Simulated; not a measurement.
Program: an electronic-structure code. Geometries: PBE0-D4/def2-TZVP. ΔE: electronic, gas phase. CBS: MP2 limit from def2 TZ/QZ plus the TZ coupled-cluster correction, frozen cores. This one scheme is used for every species. DFT in def2-TZVPP. For Ge outer-core shells are correlated without core-valence functions, which leaves a few kJ/mol of doubt a bond. Scalar relativity is left out up to krypton. Each species was taken in one conformer, which may not be the lowest.

`B[N]([GeH3])CC` + H₂O → `[OH][GeH3]` + `BNCC`  (formal hydrolysis of a Ge–N bond)

`B[N]([GeH3])CC`:

Z-matrix (Å, degrees):
```
Ge
N 1 1.864
H 1 1.530 2 107.8
H 1 1.539 2 110.6 3 -121.1
H 1 1.540 2 106.8 3 120.2
C 2 1.458 1 117.0 3 -158.6
B 2 1.390 1 120.7 3 22.1
C 6 1.517 2 113.2 1 -67.8
H 6 1.093 2 107.6 1 170.6
H 6 1.097 2 109.5 1 54.7
H 7 1.201 2 119.3 1 179.7
H 7 1.199 2 119.6 1 -0.4
H 8 1.092 6 110.4 2 -178.8
H 8 1.094 6 111.8 2 61.6
H 8 1.092 6 110.6 2 -58.7
```

H₂O:

```xyz
3

O    -0.233    0.218   -0.223
H     0.662   -0.068   -0.418
H    -0.429   -0.150    0.641
```

`[OH][GeH3]`:

Z-matrix (Å, degrees):
```
Ge
O 1 1.783
H 1 1.531 2 104.3
H 1 1.541 2 109.9 3 119.6
H 1 1.541 2 109.9 3 -119.6
H 2 0.959 1 112.7 3 180.0
```

`BNCC`:

```xyz
12

B    -0.132   -1.305    1.521
N    -0.530   -0.242    0.731
C     0.323    0.671   -0.001
C     0.111    0.593   -1.501
H    -0.969   -1.978    2.051
H     1.040   -1.522    1.655
H    -1.515   -0.060    0.608
H     1.356    0.421    0.250
H     0.150    1.697    0.344
H    -0.922    0.834   -1.767
H     0.761    1.301   -2.021
H     0.328   -0.411   -1.871
```

```tsv
level	ΔE (kcal/mol)
LDA (SPW92)	-5.3
PBE0-D4	-5.6
ωB97X-V	-6.5
ωB97M-V	-6.0
MP2/def2-SVP	-6.3
CCSD(T)/def2-SVP	-6.6
SCS-MP2/def2-TZVPP	-5.0
CCSD/CBS(def2)	-4.5
```

(1) What does CCSD(T)/CBS give? (Estimate.)

(2) What do rigid-rotor, harmonic-oscillator terms from PBE0-D4/def2-TZVP frequencies (298.15 K, 1 bar) make of the CCSD(T)/CBS value? (An estimate is asked.)

Largest T1 diagnostic among the species: 0.012.

Results:

(1) Computed: -3.7 kcal/mol. The listed levels differ from it by -1.6, -1.9, -2.8, -2.3, -2.6, -2.9, -1.3, -0.8 kcal/mol.

(2) The calculation gave: ΔZPE = +1.4 kcal/mol, ΔH = -3.1 kcal/mol, ΔS = 18 J/(mol·K), ΔG = -4.3 kcal/mol.

In def2-TZVPP, CCSD(T) changes the Hartree–Fock value by +6.4 kcal/mol (the triples alone add +0.8 kcal/mol) and MP2 changes it by +7.1 kcal/mol. Leaving LDA and LC-ωPBE aside and taking each functional with its dispersion term where it has one, the values, not all of them listed here, spread over 2.5 kcal/mol, from B2PLYP to revPBE-D4. LDA lies +2.6 kcal/mol from PBE without D4.

CCSD(T)/CBS has its own doubt, a few kJ/mol and more with outer-core shells, so smaller differences from it don't rank the levels.

Wall-clock times of runs on species here (3 to 15 atoms): revPBE-D4/def2-TZVPP single point (4 runs), 0.2 to 4.9 s each on 2 to 4 threads, plus one NVIDIA H100 GPU for one of the runs; CCSD(T)/def2-SVP single point (4 runs), 0.15 to 6 s each on 2 to 4 threads, plus one NVIDIA H100 GPU for one of the runs; wB97M-V/def2-TZVPP single point (4 runs), 0.55 to 13 s each on 2 to 4 threads, plus one NVIDIA H100 GPU for one of the runs; PBE0-D4/def2-TZVP vibrational analysis (4 runs), 0.8 s to 2.9 min each on 2 to 4 threads, plus one NVIDIA H100 GPU for one of the runs. They ran on AMD EPYC 7R13 or Intel Xeon 6975P-C (where recorded). Some hosts and some GPUs were shared with other jobs. The program was a development build.
